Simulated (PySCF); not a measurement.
Cl$_{3}$Ge, charge +1, singlet, geometry from GFN2-xTB (a state made from the parent by changing its charge); B3LYP/3-21G (PySCF).

Here is a job for PySCF.
```python
from pyscf import gto, scf, dft

mol = gto.Mole()
mol.atom = '''
    Cl   -1.507441   -1.400475    0.054733
    Ge    0.000000   -0.000000   -0.000000
    Cl   -0.459929    2.005586   -0.052903
    Cl    1.967370   -0.605110   -0.001830
'''
mol.basis = '3-21g'
mol.charge = 1
mol.spin = 0
mol.verbose = 5
mol.build()

mf = dft.RKS(mol)
mf.xc = 'b3lyp'
mf.kernel()
mf.analyze()
```

**Question.** What does PySCF print? Leave out banner, timings and long lists.

**Answer.** 
```
PySCF version 2.14.0

[INPUT] verbose = 5
[INPUT] max_memory = 4000
[INPUT] num. atoms = 4
[INPUT] num. electrons = 82
[INPUT] charge = 1
[INPUT] spin (= nelec alpha-beta = 2S) = 0
[INPUT] symmetry False subgroup None
[INPUT] Mole.unit = angstrom
[INPUT] Symbol           X                Y                Z      unit          X                Y                Z       unit  Magmom
[...]
[INPUT] ---------------- BASIS SET ----------------
[INPUT] l, kappa, [nprim/nctr], expnt,             c_1 c_2 ...
[INPUT] Ge
[...]
                                767.72417         0.373167
                                168.18881         0.684787
[...]
                                48.95543          0.0912
                                15.1837           0.963449
[...]
                                5.441437          0.293883
                                1.742603          0.889199
[...]
                                0.263093          1.19067
[...]
                                48.95543          0.57538
                                15.1837           0.445995
[...]
                                5.441437          0.473245
                                1.742603          0.603278
[...]
                                0.263093          0.98749
[...]
                                6.223814          0.511492
                                1.588737          0.58577
[INPUT] Cl
[...]
                                207.857           0.380363
                                45.1554           0.67819
[...]
                                13.9765           0.0511338
                                3.8871            0.991337
[...]
                                0.526955          1.18252
[...]
                                13.9765           0.458682
                                3.8871            0.601962
[...]
                                0.526955          0.822321
[...]
nuclear repulsion = 548.262769942393
number of shells = 31
number of NR pGTOs = 135
number of NR cGTOs = 61
basis = 3-21g
ecp = {}

******** <class 'pyscf.dft.rks.RKS'> ********
method = RKS
initial guess = minao
damping factor = 0
level_shift factor = 0
DIIS = <class 'pyscf.scf.diis.CDIIS'>
diis_start_cycle = 1
diis_space = 8
diis_damp = 0
SCF conv_tol = 1e-09
SCF conv_tol_grad = None
SCF max_cycles = 50
direct_scf = True
direct_scf_tol = 1e-13
XC library pyscf.dft.libxc version 7.1.2
    S. Lehtola, C. Steigemann, M. J. T. Oliveira, and M. A. L. Marques,  SoftwareX 7, 1–5 (2018)
XC functionals = b3lyp
    P. J. Stephens, F. J. Devlin, C. F. Chabalowski, and M. J. Frisch,  J. Phys. Chem. 98, 11623 (1994)
radial grids:
    Treutler-Ahlrichs [JCP 102, 346 (1995); DOI:10.1063/1.469408] (M4) radial grids

becke partition: Becke, JCP 88, 2547 (1988); DOI:10.1063/1.454033
pruning grids: <function nwchem_prune>
grids dens level: 3
symmetrized grids: False
atomic radii adjust function: <function treutler_atomic_radii_adjust>
small_rho_cutoff = 0
Set gradient conv threshold to 3.16228e-05
Initial guess from minao.
atom Cl rad-grids = 80, ang-grids = [ 50  50  50  50  50  50  50  50  50  50  50  50  50  50  50  50  50  50
  50  50  50  50  50  50  86  86  86  86  86  86  86  86  86  86  86  86
  86 350 350 350 350 350 350 350 350 350 434 434 434 434 434 434 434 434
 434 434 434 434 434 434 434 434 434 434 350 350 350 350 350 350 350 350
 350 350 350 350 350 350 350 350]
atom Ge rad-grids = 90, ang-grids = [ 50  50  50  50  50  50  50  50  50  50  50  50  50  50  50  50  50  50
  50  50  50  50  50  50  50  50  50  50  86  86  86  86  86  86  86  86
  86  86  86  86  86  86  86  86 350 350 350 350 350 350 350 350 350 350
 350 434 434 434 434 434 434 434 434 434 434 434 434 434 434 434 434 434
 434 434 434 434 350 350 350 350 350 350 350 350 350 350 350 350 350 350]
tot_boxes 1764, boxes in each direction [12 12  7]
Padding 0 grids
tot grids = 77280
nelec by numeric integration = 82.827556624539
E1 = -5869.365855950562  E2 = 1882.146647600171  Ecoul = 2045.7035458715625  Exc = -163.55689827139133
init E= -3438.956438408
cond(S) = 96.7729189365026
[...]
  mo_energy =
[-3.96308117e+02 -1.00923943e+02 -1.00923943e+02 -1.00923852e+02
 -4.96555956e+01 -4.40804538e+01 -4.40804538e+01 -4.40796971e+01
 -9.50109429e+00 -9.50109375e+00 -9.50076106e+00 -7.26595220e+00
 -7.26594918e+00 -7.26576551e+00 -7.26334400e+00 -7.26327609e+00
 -7.26327540e+00 -7.26326820e+00 -7.26308756e+00 -7.26308545e+00
 -6.24218816e+00 -4.38836315e+00 -4.38836249e+00 -4.38290393e+00
 -1.18173895e+00 -1.18173160e+00 -1.17464613e+00 -1.16814924e+00
 -1.16814684e+00 -9.59327793e-01 -9.18000196e-01 -9.18000099e-01
 -5.94188120e-01 -4.84143753e-01 -4.84143654e-01 -4.40532121e-01
 -4.14690340e-01 -4.14690202e-01 -4.09934073e-01 -4.09933888e-01
 -3.98892277e-01 -1.68528956e-01 -1.24608342e-01  2.32695364e-02
  2.32698400e-02  1.72054096e-01  2.39958332e-01  2.39958818e-01
  2.51083534e-01  4.55191837e-01  4.55192064e-01  4.79775282e-01
  5.10959977e-01  5.10960387e-01  5.83956862e-01  5.92989484e-01
  5.92989960e-01  6.05009938e-01  6.89531574e-01  7.66334239e-01
  7.66336211e-01]
nelec by numeric integration = 81.99999716809853
E1 = -5847.95779278957  E2 = 1859.0767163954583  Ecoul = 2022.651907273892  Exc = -163.57519087843366
cycle= 1 E= -3440.61830645172  delta_E= -1.66  |g|= 0.47  |ddm|= 2.23
[...]
  mo_energy =
[-3.96817185e+02 -1.01029776e+02 -1.01029775e+02 -1.01029684e+02
 -5.01860777e+01 -4.46093463e+01 -4.46079571e+01 -4.46079570e+01
 -9.61552305e+00 -9.61552231e+00 -9.61517378e+00 -7.38466811e+00
 -7.38466479e+00 -7.38447610e+00 -7.37513643e+00 -7.37487948e+00
 -7.37487762e+00 -7.37422647e+00 -7.37422566e+00 -7.37421498e+00
 -6.78388947e+00 -4.93198562e+00 -4.92991784e+00 -4.92991710e+00
 -1.72045906e+00 -1.71942677e+00 -1.71941942e+00 -1.71611380e+00
 -1.71611134e+00 -1.19171957e+00 -1.11877149e+00 -1.11877122e+00
 -8.31761610e-01 -6.93179700e-01 -6.93179563e-01 -6.69969383e-01
 -5.84061390e-01 -5.84060422e-01 -5.77794912e-01 -5.77794642e-01
[...]
converged SCF energy = -3440.7270543307
Total Energy =                       -3440.727054330698138
[...]
               #56       #57       #58       #59       #60
0 Cl 1s         -0.00028  -0.00002  -0.00000   0.00131   0.00135
0 Cl 2s          0.00193   0.00012   0.00000  -0.00938  -0.00936
0 Cl 3s         -0.01861  -0.00113  -0.00000   0.01361   0.03166
0 Cl 4s         -0.00495  -0.00030   0.00000  -0.44947  -0.42813
0 Cl 2px         0.00458   0.00392   0.00006  -0.00353  -0.00078
0 Cl 2py         0.00470  -0.00363   0.00016  -0.00328  -0.00528
0 Cl 2pz        -0.00018   0.00007   0.00575   0.00013   0.00016
0 Cl 3px        -0.00508   0.01294   0.00007   0.00970   0.02151
0 Cl 3py        -0.00311  -0.01444   0.00020   0.00901   0.01863
0 Cl 3pz         0.00014   0.00029   0.00687  -0.00035  -0.00074
0 Cl 4px         0.39778   0.40879   0.00552  -0.25228  -0.02463
0 Cl 4py         0.41637  -0.38850   0.01622  -0.23437  -0.36728
0 Cl 4pz        -0.01578   0.00713   0.56708   0.00916   0.01075
1 Ge 1s          0.00000  -0.00000   0.00000  -0.00032  -0.00000
1 Ge 2s         -0.00000   0.00000  -0.00000   0.00049  -0.00000
1 Ge 3s          0.00000  -0.00000   0.00000  -0.00195   0.00000
1 Ge 4s          0.00000  -0.00000   0.00000  -0.07247  -0.00000
1 Ge 5s         -0.00000  -0.00000  -0.00000   0.17364   0.00000
1 Ge 2px         0.00021   0.00022   0.00001  -0.00000   0.00002
1 Ge 2py         0.00022  -0.00021   0.00001   0.00000  -0.00000
1 Ge 2pz        -0.00001   0.00000   0.00051   0.00000  -0.00000
1 Ge 3px         0.00026   0.00027  -0.00001   0.00000  -0.00175
1 Ge 3py         0.00027  -0.00026  -0.00004  -0.00000   0.00004
1 Ge 3pz        -0.00001   0.00000  -0.00142  -0.00000   0.00002
1 Ge 4px        -0.05335  -0.05599   0.00043   0.00000   0.14658
1 Ge 4py        -0.05595   0.05335   0.00126  -0.00000  -0.00294
1 Ge 4pz         0.00212  -0.00098   0.04414   0.00000  -0.00134
1 Ge 5px        -0.09124  -0.09575  -0.00174   0.00000  -0.18327
1 Ge 5py        -0.09569   0.09123  -0.00513  -0.00000   0.00368
1 Ge 5pz         0.00363  -0.00168  -0.17935  -0.00000   0.00168
1 Ge 3dxy       -0.01445  -0.00194   0.00000  -0.00002   0.01911
1 Ge 3dyz        0.00008   0.00043  -0.00000  -0.00167  -0.00064
1 Ge 3dz^2      -0.00001  -0.00001   0.00000  -0.03371   0.00002
1 Ge 3dxz        0.00043  -0.00008   0.00000  -0.00057  -0.00039
1 Ge 3dx2-y2    -0.00194   0.01445   0.00000   0.00002  -0.01596
2 Cl 1s          0.00016  -0.00024  -0.00000   0.00131   0.00045
2 Cl 2s         -0.00107   0.00161   0.00000  -0.00938  -0.00316
2 Cl 3s          0.01028  -0.01555  -0.00000   0.01361   0.01069
2 Cl 4s          0.00274  -0.00415   0.00000  -0.44946  -0.14457
2 Cl 2px         0.00353   0.00410   0.00006  -0.00108   0.00423
2 Cl 2py         0.00452  -0.00468   0.00016   0.00470   0.00241
2 Cl 2pz        -0.00016   0.00009   0.00575  -0.00012  -0.00011
2 Cl 3px         0.01652   0.00935   0.00007   0.00296   0.00349
2 Cl 3py         0.00047   0.00715   0.00020  -0.01291  -0.00905
2 Cl 3pz        -0.00017  -0.00030   0.00687   0.00034   0.00022
2 Cl 4px         0.38776   0.41064   0.00552  -0.07698   0.32296
2 Cl 4py         0.41457  -0.39883   0.01622   0.33564   0.16680
2 Cl 4pz        -0.01563   0.00741   0.56709  -0.00885  -0.00791
3 Cl 1s          0.00013   0.00025  -0.00000   0.00131  -0.00180
3 Cl 2s         -0.00086  -0.00173   0.00000  -0.00938   0.01252
3 Cl 3s          0.00833   0.01668   0.00000   0.01361  -0.04236
3 Cl 4s          0.00221   0.00443   0.00000  -0.44947   0.57270
3 Cl 2px         0.00421   0.00492   0.00006   0.00461  -0.00494
3 Cl 2py         0.00370  -0.00401   0.00016  -0.00142   0.00290
3 Cl 2pz        -0.00015   0.00007   0.00575  -0.00000  -0.00003
3 Cl 3px         0.00260  -0.00756   0.00007  -0.01266   0.03649
3 Cl 3py         0.01737  -0.00675   0.00020   0.00390  -0.01082
3 Cl 3pz        -0.00052   0.00027   0.00687   0.00001  -0.00005
3 Cl 4px         0.39418   0.41860   0.00552   0.32924  -0.31362
3 Cl 4py         0.40631  -0.39232   0.01622  -0.10126   0.20078
3 Cl 4pz        -0.01546   0.00715   0.56707  -0.00030  -0.00269
               #61
0 Cl 1s          0.00130
0 Cl 2s         -0.00905
0 Cl 3s          0.03063
0 Cl 4s         -0.41411
0 Cl 2px        -0.00531
0 Cl 2py        -0.00022
0 Cl 2pz         0.00006
0 Cl 3px         0.01946
0 Cl 3py         0.01947
0 Cl 3pz        -0.00075
0 Cl 4px        -0.36762
0 Cl 4py         0.01453
0 Cl 4pz         0.00316
1 Ge 1s          0.00000
1 Ge 2s         -0.00000
1 Ge 3s         -0.00000
1 Ge 4s          0.00000
1 Ge 5s         -0.00000
1 Ge 2px         0.00000
1 Ge 2py         0.00002
1 Ge 2pz        -0.00000
1 Ge 3px        -0.00003
1 Ge 3py        -0.00175
1 Ge 3pz         0.00005
1 Ge 4px         0.00290
1 Ge 4py         0.14653
1 Ge 4pz        -0.00422
1 Ge 5px        -0.00363
1 Ge 5py        -0.18320
1 Ge 5pz         0.00528
1 Ge 3dxy        0.01596
1 Ge 3dyz        0.00039
1 Ge 3dz^2      -0.00000
1 Ge 3dxz       -0.00064
1 Ge 3dx2-y2     0.01912
2 Cl 1s         -0.00182
2 Cl 2s          0.01263
2 Cl 3s         -0.04274
2 Cl 4s          0.57784
2 Cl 2px         0.00239
2 Cl 2py        -0.00522
2 Cl 2pz         0.00013
2 Cl 3px        -0.00824
2 Cl 3py         0.03749
2 Cl 3pz        -0.00099
2 Cl 4px         0.16676
2 Cl 4py        -0.33308
2 Cl 4pz         0.00791
3 Cl 1s          0.00052
3 Cl 2s         -0.00358
3 Cl 3s          0.01211
3 Cl 4s         -0.16372
3 Cl 2px         0.00288
3 Cl 2py         0.00394
3 Cl 2pz        -0.00014
3 Cl 3px        -0.01000
3 Cl 3py         0.00450
3 Cl 3pz        -0.00003
3 Cl 4px         0.20057
3 Cl 4py         0.30324
3 Cl 4pz        -0.01063
 ** Mulliken pop on meta-lowdin orthogonal AOs  **
 ** Mulliken pop  **
 ** Mulliken atomic charges  **
charge of    0Cl =      0.01624
charge of    1Ge =      0.95127
charge of    2Cl =      0.01625
charge of    3Cl =      0.01624

WARN: System has nonzero charge 1; the dipole moment is origin-dependent.
Location of origin: [0. 0. 0.]

Dipole moment(X, Y, Z, Debye): -0.00010,  0.00013,  0.00000
```
